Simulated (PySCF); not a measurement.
Ranking problems on computed properties.

Each SMILES stands for a single optimised conformer of the isolated species, non-relativistic unless stated. Electronic properties by PySCF.

Dipoles, sizes and rotational constants follow the conformer. The torsions of the flexible species, by atom-mapped SMILES:
- `[O:1]=[CH:2][CH:3]1[CH2:4][CH2:5]1`: O1–C2–C3–C4 146°
- `[CH3:1][CH2:2][S:3][C@@H:4]([CH3:5])[O:6][CH3:7]`: C1–C2–S3–C4 -146°, C2–S3–C4–C5 -67°, S3–C4–O6–C7 70°
- `[CH2:1]=[CH:2][C@@H:3]1[CH2:4][O:5]1`: C1–C2–C3–C4 -142°
- `[CH3:1]/[CH:2]=[CH:3]/[CH:4]=[O:5]`: C2–C3–C4–O5 180°
- `[NH3+:1][CH2:2]/[CH:3]=[CH:4]/[F:5]`: N1–C2–C3–C4 115°
- `[CH3:1][CH2:2][CH:3]=[C:4]=[O:5]`: C1–C2–C3–C4 112°
- `[CH2:1]=[CH:2][C:3]([CH3:4])=[O:5]`: C1–C2–C3–C4 0°
- `[CH3:1][CH2:2][S:3][CH2:4][CH2:5][CH2:6][F:7]`: C1–C2–S3–C4 -63°, C2–S3–C4–C5 -69°, S3–C4–C5–C6 -175°, C4–C5–C6–F7 -66°

The conformers of `CO[SiH]1OCCO1` aren't listed.

Task: Rank by static isotropic polarisability, highest first (PBE0/def2-SVPD at GFN2-xTB geometries).
A. `O=CC1CC1`
B. `CCS[C@@H](C)OC`
C. `C=C[C@@H]1CO1`
D. `CO[SiH]1OCCO1`

Result: B (89.1 au), D (66.4 au), C (52.0 au), A (49.7 au).

Task: Rank by electronic spatial extent ⟨r²⟩ about the centre of nuclear charge, highest first (wB97X-D/def2-SVPD at GFN2-xTB geometries).
A. `[NH3+]C/C=C/F`
B. `C=CC(C)=O`
C. `N#CC(F)F`
D. `C/C=C/C=O`
E. `CCC=C=O`

Result: D (570 bohr²), A (559 bohr²), E (531 bohr²), B (431 bohr²), C (361 bohr²).

Task: Give the two extremes of that set in Å².

Result: `N#CC(F)F`: 101 Å²; `C/C=C/C=O`: 160 Å².

Task: Rank by HOMO–LUMO gap, lowest first (PBE0/def2-SVPD at GFN2-xTB geometries).
A. `C=C[C@@H]1CO1`
B. `CCS[C@@H](C)OC`
C. `F[SiH2][SiH3]`
D. `O=CC1CC1`
E. `CO[SiH]1OCCO1`

Result: D (6.76 eV), B (6.89 eV), A (7.37 eV), C (7.95 eV), E (8.52 eV).

Task: By how much do the two ends of that ranking differ?

Result: By 1.76 eV, between `CO[SiH]1OCCO1` and `O=CC1CC1`.

Task: Rank by lowest singlet excitation, lowest first (TDDFT PBE0/def2-SVPD at GFN2-xTB geometries).
A. `CCSCCCF`
B. `CCS[C@@H](C)OC`
C. `C1CC1C=O`
D. `C=C[C@@H]1CO1`
E. `CO[SiH]1OCCO1`

Result: C (4.43 eV), B (5.39 eV), A (5.51 eV), D (6.59 eV), E (7.29 eV).

Task: Give the two extremes of that set as wavelengths.

Result: `O=CC1CC1`: 280 nm; `CO[SiH]1OCCO1`: 170 nm.

Task: Rank by smallest rotational constant, highest first (GFN2-xTB).
A. `N#CC(F)F`
B. `Fc1cpco1`
C. `O=CC1CC1`
D. `CCS[C@@H](C)OC`
E. `CCC=C=O`
F. `[NH3+]C/C=C/F`
G. `CCSCCCF`

Result: A (3.101 GHz), C (3.043 GHz), E (2.366 GHz), F (2.036 GHz), B (1.889 GHz), D (1.233 GHz), G (0.879 GHz).

Task: By how much do the two ends of that ranking differ?

Result: By 2.222 GHz, between `N#CC(F)F` and `CCSCCCF`.

Task: Rank by dipole moment, lowest first (PBE0/def2-SVPD at GFN2-xTB geometries).
A. `[C@@H]1(C=C)CO1`
B. `O=CC1CC1`
C. `CCSCCCF`
D. `CCS[C@@H](C)OC`

Result: D (0.90 D), C (1.21 D), A (1.77 D), B (3.53 D).

Wall-clock times: TDDFT wB97X-D/def2-SVPD (6 runs, 6 to 12 atoms), 8.5 to 28 s each; TDDFT PBE0/def2-SVPD (6 runs, 8 to 19 atoms), 12 to 47 s each. They ran on one thread of various Arm Neoverse and Intel Xeon processors (where recorded). Each time covers all that its run computed. Some hosts were shared with other jobs, which can slow a run.
